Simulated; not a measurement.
C10H28Si11, a nanocrystal cut from wurtzite SiC (hydrogen-capped). Charge 0, multiplicity 1. Geometry PBE-D4/def2-SVP; atoms count from 1.

```tsv
atom	x (Å)	y (Å)	z (Å)
Si1	-2.442	-1.023	2.711
C2	-0.971	0.180	2.582
Si3	1.719	-2.157	1.701
C4	3.155	-0.909	1.655
Si5	-1.091	-2.842	0.579
C6	-2.663	-1.873	1.021
C7	0.375	-1.633	0.459
Si8	-0.216	0.145	0.845
Si9	2.855	0.409	0.327
C10	1.260	1.356	0.722
Si11	-3.030	-0.569	-0.310
C12	-1.559	0.635	-0.427
Si13	-2.173	2.403	-0.081
Si14	0.900	2.700	-0.568
C15	-0.699	3.607	-0.108
Si16	1.143	-1.658	-1.289
C17	2.601	-0.415	-1.366
C18	-0.183	-1.149	-2.541
Si19	-0.789	0.607	-2.174
Si20	2.306	0.920	-2.683
C21	0.695	1.819	-2.239
H22	-2.184	-2.064	3.770
H23	-3.703	-0.280	3.072
H24	-0.193	-0.091	3.326
H25	-1.304	1.213	2.817
H26	1.131	-2.238	3.089
H27	2.208	-3.536	1.336
H28	3.263	-0.412	2.642
H29	4.112	-1.434	1.451
H30	-0.815	-3.880	1.640
H31	-1.287	-3.583	-0.722
H32	-3.519	-2.582	1.076
H33	4.026	1.361	0.266
H34	1.380	1.847	1.714
H35	-4.287	0.188	0.049
H36	-3.284	-1.241	-1.638
H37	-2.871	2.451	1.256
H38	-3.183	2.783	-1.134
H39	2.049	3.677	-0.638
H40	-0.573	4.083	0.888
H41	-0.887	4.425	-0.836
H42	1.660	-3.046	-1.578
H43	3.529	-0.971	-1.628
H44	-1.035	-1.861	-2.503
H45	0.233	-1.196	-3.570
H46	-1.830	1.044	-3.176
H47	3.459	1.894	-2.706
H48	2.219	0.307	-4.060
H49	0.493	2.587	-3.018
```

Single mean-field runs in def2-TZVP are fitted with def2-universal-jkfit.

Q: Estimate the Mulliken populations of the heavy atoms from the PBE0/def2-TZVP orbitals of the program.

A: 
```csv
atom,charge (e)
Si1,0.19
C2,-0.39
Si3,0.07
C4,-0.38
Si5,0.06
C6,-0.34
C7,0.07
Si8,-0.24
Si9,0.13
C10,-0.09
Si11,0.06
C12,0.07
Si13,0.07
Si14,0.13
C15,-0.38
Si16,0.08
C17,-0.24
C18,-0.40
Si19,0.08
Si20,0.11
C21,-0.24
```
Mulliken values depend strongly on the basis.

Q: And the Mayer bond orders between heavy atoms (over 0.3)?

A: Si1–C2 0.98 (1.90 Å); Si1–C6 0.96 (1.90 Å); C2–Si8 1.04 (1.89 Å); Si3–C4 0.97 (1.90 Å); Si3–C7 0.90 (1.90 Å); C4–Si9 0.99 (1.89 Å); Si5–C6 0.97 (1.90 Å); Si5–C7 0.92 (1.90 Å); C6–Si11 0.97 (1.90 Å); C7–Si8 0.90 (1.91 Å); C7–Si16 0.86 (1.91 Å); Si8–C10 0.96 (1.91 Å); Si8–C12 0.90 (1.91 Å); Si9–C10 0.92 (1.90 Å); Si9–C17 0.94 (1.90 Å); C10–Si14 0.92 (1.90 Å); Si11–C12 0.92 (1.90 Å); C12–Si13 0.90 (1.90 Å); C12–Si19 0.86 (1.91 Å); Si13–C15 0.97 (1.90 Å); Si14–C15 0.99 (1.89 Å); Si14–C21 0.94 (1.90 Å); Si16–C17 0.96 (1.92 Å); Si16–C18 0.98 (1.89 Å); C17–Si20 0.96 (1.90 Å); C18–Si19 0.98 (1.89 Å); Si19–C21 0.96 (1.92 Å); Si20–C21 0.96 (1.90 Å).
